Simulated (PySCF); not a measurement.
Lowest triplet excitation (TDA) (eV) of eight silicon and germanium compounds: TDA-PBE beside TDA-CAM-B3LYP, computed with PySCF for isolated molecules in the bases named; differences from unrounded values. The eight are the first of their class met in an unordered collection, after screening for sound electronic states; none was chosen by its value. Each molecule has one DFT geometry for both levels.

```json
[
 {"molecule": "Si(H)2(Cl)(Et) (C2H7ClSi), SMILES CC[SiH2]Cl", "basis": "def2-SVPD", "TDA-CAM-B3LYP": "7.09", "TDA-PBE": "6.28", "difference": "-0.81"},
 {"molecule": "CH6ClFSi2, SMILES F[SiH2]C[SiH2]Cl", "basis": "def2-SVPD", "TDA-CAM-B3LYP": "7.18", "TDA-PBE": "6.36", "difference": "-0.82"},
 {"molecule": "C₃H₈OSi, SMILES [SiH3]C1(CC1)O", "basis": "def2-SVPD", "TDA-CAM-B3LYP": "6.34", "TDA-PBE": "5.45", "difference": "-0.89"},
 {"molecule": "C3H10OSi2, SMILES C[Si](C)([SiH3])C=O", "basis": "def2-SVPD", "TDA-CAM-B3LYP": "2.48", "TDA-PBE": "2.30", "difference": "-0.18"},
 {"molecule": "Si(OH)4 (H4O4Si), SMILES O[Si](O)(O)O", "basis": "def2-SVPD", "TDA-CAM-B3LYP": "7.52", "TDA-PBE": "6.33", "difference": "-1.18"},
 {"molecule": "C3H10FNSi, SMILES CN(C)C[SiH2]F", "basis": "def2-SVPD", "TDA-CAM-B3LYP": "5.75", "TDA-PBE": "4.42", "difference": "-1.33"},
 {"molecule": "CH₆O₂Si₂, SMILES O([SiH2][SiH3])C=O", "basis": "def2-SVPD", "TDA-CAM-B3LYP": "5.30", "TDA-PBE": "5.00", "difference": "-0.29"},
 {"molecule": "CH₈GeOSi, SMILES [GeH3][O][SiH2]C", "basis": "def2-SVPD", "TDA-CAM-B3LYP": "6.58", "TDA-PBE": "5.67", "difference": "-0.92"}
]
```

TDA-PBE lies below TDA-CAM-B3LYP in 8 and above it in 0 of the eight; the mean signed difference is -0.80 and the largest -1.33 eV.
